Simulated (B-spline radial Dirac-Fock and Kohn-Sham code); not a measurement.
**Am³⁺: eigenvalues, ΔSCF and the reference**

System: the Am³⁺ ion in the configuration [Rn] 5f4 6d2 (not the ground configuration).

The density-functional columns are spherical, spin-unpolarised Dirac-Kohn-Sham results without Breit or QED terms: −ε is minus the orbital energy of the initial state and ΔSCF the difference of two total energies. The reference in the last column comes from relaxed Dirac-Fock hole states (ΔSCF) with Breit and QED corrections and a finite nucleus. All numbers are from a radial atomic solver, in eV; a selection of levels is shown. The Kohn-Sham columns are given as differences from the reference. For the 1s level of heavy atoms much of the gap between ΔSCF and the reference is the Breit and QED part, -824.5 eV here; for other levels the error of the functional can be larger.

```csv
level,LDA −ε − DF,LDA ΔSCF − DF,Dirac-Fock
K,+10.2,+823.6,125015.2
L1,-186.8,-28.7,23859.7
L2,-107.4,+100.9,22996.8
L3,-156.2,+1.9,18556.4
M1,-121.1,-72.5,6187.9
M2,-94.9,-42.0,5797.1
M3,-97.4,-52.6,4756.6
M4,-72.1,-17.9,4146.7
M5,-75.5,-23.9,3942.1
N1,-73.1,-50.9,1675.4
N2,-61.9,-39.6,1497.0
N3,-60.4,-40.3,1218.8
N4,-45.1,-24.8,935.5
N5,-44.9,-25.2,884.9
N6,-23.2,-2.5,510.0
N7,-23.6,-3.2,497.0
O1,-28.8,-17.1,419.6
O2,-22.7,-11.3,346.4
O3,-23.7,-13.2,278.5
O4,-12.0,-2.2,167.6
O5,-12.0,-2.4,157.3
"O6,7",-5.1,+2.7,42.87
P1,-9.5,-2.5,94.03
P2,-5.7,+0.9,69.45
P3,-5.3,+0.7,56.49
"P4,5",-3.3,+1.4,29.48
```

Values without a named source are computed, but for edge energies of neutral atoms, which are taken from tables.
